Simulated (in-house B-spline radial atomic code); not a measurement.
Radial electron density of the berkelium ion Bk⁺, [Rn] 5f8 8g1 9s1. Method: Dirac-Hartree-Fock, average of configuration, Fermi nucleus of rms radius 5.81532 fm. Calculated with a radial B-spline atomic code at the basis-set limit.

Columns: r (bohr), 4πr²n(r) (electrons per bohr), bar.

```
0.000274    5.287 #
0.000365    7.997 ##
0.000485    11.89 ###
0.000645    17.45 ####
0.000859    25.31 ######
 0.00114    35.95 ########
 0.00152    50.33 ############
 0.00202    68.43 ################
 0.00269    90.21 #####################
 0.00357    113.6 ###########################
 0.00475    135.7 ################################
 0.00632    151.1 ###################################
 0.00841    155.1 ####################################
  0.0112    147.2 ###################################
  0.0149    136.4 ################################
  0.0198    138.7 #################################
  0.0263      162 ######################################
   0.035    187.6 ############################################
  0.0466    182.7 ###########################################
   0.062    157.3 #####################################
  0.0824    164.3 #######################################
    0.11    187.2 ############################################
   0.146    152.3 ####################################
   0.194    118.7 ############################
   0.258    137.9 ################################
   0.343    108.6 #########################
   0.457    56.05 #############
   0.607    46.22 ###########
   0.808    35.71 ########
    1.07    21.28 #####
    1.43    12.53 ###
     1.9    5.631 #
    2.53    1.433 
    3.36   0.1712 
    4.47  0.04664 
    5.95  0.06809 
    7.92  0.01636 
    10.5   0.1451 
      14  0.09767 
    18.6  0.00755 
    24.8  0.02243 
      33 0.0001304 
    43.8  0.04551 
    58.3  0.00919 
    77.6  7.5e-05 
     103 1.77e-08 
     137 4.438e-14
```

On this grid the curve has 8 maxima, near 0.00841, 0.035, 0.11, 0.258, 5.95, 10.5, 24.8, 43.8 bohr.

The 8g7/2 radial function P(r) = rR(r), positive near the nucleus, with its small component Q(r) (sign convention: Q ≈ (P' + κP/r)/2c):

```tsv
r (bohr)	P	Q
0.457	0.0002384	1.153e-05
0.808	0.0007371	2.003e-05
1.43	0.002803	4.814e-05
2.53	0.0156	0.0001595
4.47	0.07188	0.0003528
7.92	0.09423	7.602e-05
14	-0.1256	-0.0001668
24.8	0.1496	0.0001164
43.8	-0.2133	-7.506e-05
77.6	-0.008664	3.005e-06
```

Cost: the calculation behind this took 14 s (wall time) on one thread (processor not recorded).
